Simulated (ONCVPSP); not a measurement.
**PBE ONCV dataset for dysprosium (Dy), scalar-relativistic all-electron reference.**

The input file (ONCVPSP 4.0.1):

```
# ATOM AND REFERENCE CONFIGURATION
# atsym  z   nc   nv     iexc    psfile
  Dy 66.00   10    3        4      upf
#
#   n    l    f
    1    0    2.00
    2    0    2.00
    2    1    6.00
    3    0    2.00
    3    1    6.00
    3    2   10.00
    4    0    2.00
    4    1    6.00
    4    2   10.00
    5    0    2.00
    4    3   10.00
    5    1    6.00
    6    0    2.00
#
# PSEUDOPOTENTIAL AND OPTIMIZATION
# lmax
    3
#
#   l,   rc,      ep,       ncon, nbas, qcut
    0    3.20    0.00    4    7    1.60
    1    2.00    0.00    3    7    5.50
    2    3.15    0.16    3    6    2.90
    3    1.35    0.00    4    9   15.00
#
# LOCAL POTENTIAL
# lloc, lpopt,  rc(5),   dvloc0
    4    5    1.30    1.00
#
# VANDERBILT-KLEINMAN-BYLANDER PROJECTORs
# l, nproj, debl
    0    2    2.00
    1    1    2.40
    2    2    2.70
    3    2    2.90
#
# MODEL CORE CHARGE
# icmod, fcfact, rcfact
    3    4.00    1.35
#
# LOG DERIVATIVE ANALYSIS
# epsh1, epsh2, depsh
   -2.00    5.00    0.02
#
# OUTPUT GRID
# rlmax, drl
    6.00    0.01
#
# TEST CONFIGURATIONS
# ncnf
    4
# nvcnf
#   n    l    f
    3
    4    3   10.00
    5    1    6.00
    6    0    1.00
#
    3
    4    3   10.00
    5    1    6.00
    6    0    0.00
#
    3
    4    3    9.00
    5    1    6.00
    6    0    0.00
#
    4
    4    3   10.00
    5    1    6.00
    6    0    0.00
    6    1    2.00
#
```

Command:

```bash
oncvpsp.x < Dy.dat > Dy.out
```

The program printed (shortened: citation, most of the input echo, consistency checks and plot data are left out):

```
ONCVPSP  (Optimized Norm-Conservinng Vanderbilt PSeudopotential)
scalar-relativistic version 4.0.1

sratom123: lschfb convergence ERROR n,l,iter=   4   3   4
```

The run stopped because the all-electron bound-state solver failed for one shell.

The run took about 0.04 s on one core of a shared server CPU.
